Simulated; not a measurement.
Consider the ligand exchange at the Sn–N bond: `C[O][SnH2][NH2]` + `C[SeH]` → `C[O][SnH2][Se]C` + NH₃.

Isolated molecules relaxed with PBE0-D4/def2-TZVP; ΔE leaves out vibrations. CCSD(T)/CBS is the MP2 limit (def2-TZVPP, def2-QZVPP) plus CCSD(T) − MP2 in def2-TZVPP, frozen cores. This one scheme is used for every species. Functionals use def2-TZVPP. B3LYP here is the variant with VWN-RPA as its local correlation; programs differ in this. def2 core potentials past Kr. For Se, Sn outer-core shells are correlated without core-valence functions, which leaves a few kJ/mol of doubt a bond. Scalar relativity is left out up to krypton. One conformer a species, not always the lowest.

`C[O][SnH2][NH2]`:

Cartesian coordinates in Å:
```
C -0.502 1.734 -0.435
O -1.242 0.549 -0.283
Sn -0.424 -0.982 0.633
N 1.325 -1.298 -0.321
H 0.473 1.563 -0.909
H -1.073 2.416 -1.073
H -0.330 2.243 0.525
H -1.591 -2.202 0.419
H -0.048 -0.544 2.240
H 1.303 -1.968 -1.076
H 2.108 -1.512 0.280
```

`C[SeH]`:

```xyz
6

C     0.296   -0.377    0.261
Se   -1.100    0.249   -0.945
H     1.275   -0.055   -0.087
H     0.246   -1.465    0.238
H     0.111   -0.030    1.274
H    -0.828    1.677   -0.740
```

`C[O][SnH2][Se]C`:

Cartesian coordinates in Å:
```
C 0.382 -1.963 -0.523
O 1.359 -1.509 0.377
Sn 1.362 0.383 0.918
Se -0.963 1.078 1.580
C -1.583 1.578 -0.212
H 0.525 -3.037 -0.673
H -0.638 -1.810 -0.143
H 0.458 -1.476 -1.507
H 1.803 1.297 -0.462
H 2.440 0.423 2.228
H -1.725 0.693 -0.829
H -2.539 2.080 -0.071
H -0.882 2.263 -0.683
```

NH₃:

Cartesian coordinates in Å:
```
N 0.174 -0.213 -0.062
H 0.487 0.658 -0.471
H -0.764 -0.382 -0.404
H 0.103 -0.063 0.937
```

```
             level  ΔE (kJ/mol)
            PBE-D4        -88.3
           ωB97M-V        -81.1
            r2SCAN        -84.0
             B3LYP        -77.4
   CCSD/def2-TZVPP        -76.0
CCSD(T)/def2-TZVPP        -77.8
      HF/CBS(def2)        -73.6
     MP2/CBS(def2)        -91.7
```

Problem. What does CCSD(T)/CBS give? (Best estimate.)

Solution. Computed: -86.1 kJ/mol. The listed levels differ from it by -2.2, 5.0, 2.1, 8.7, 10.1, 8.3, 12.5, -5.6 kJ/mol.

Largest T1 diagnostic among the species: 0.013.

The D4 term adds −8.4 kJ/mol with B3LYP and −5.0 kJ/mol with PBE0; it sums over pairs of atoms, weighted by their polarisabilities, and B3LYP, whose exchange is more repulsive, gets the larger term. In def2-TZVPP, CCSD(T) changes the Hartree–Fock value by −3.7 kJ/mol (the triples alone add −1.8 kJ/mol) and MP2 changes it by −9.3 kJ/mol.

CCSD(T)/CBS has its own doubt, a few kJ/mol and more with outer-core shells, so smaller differences from it don't rank the levels.

Wall times of runs on species here (4 to 13 atoms): PBE-D4/def2-TZVPP single point (4 runs), 1.1 to 3 s each on 2 to 4 threads, plus one NVIDIA H100 GPU for one of the runs; wB97M-V/def2-TZVPP single point (4 runs), 1.9 to 11 s each on 2 to 4 threads, plus one NVIDIA H100 GPU for one of the runs; B97M-V/def2-TZVPP single point (3 runs), 1.2 to 8.5 s each on 2 to 4 threads; CCSD(T)/def2-QZVPP single point, 10 s on 2 threads; CCSD(T)/def2-TZVPP single point (4 runs), 1.6 s to 3.2 min each on 2 to 4 threads, plus one NVIDIA H100 GPU for one of the runs; PBE0-D4/def2-TZVP vibrational analysis (3 runs), 7.5 s to 2.2 min each on 2 to 4 threads. They ran on AMD EPYC 7R13 or Arm Neoverse V2 (where recorded). Some hosts and some GPUs were shared, so the times are rough. The program was a development build.
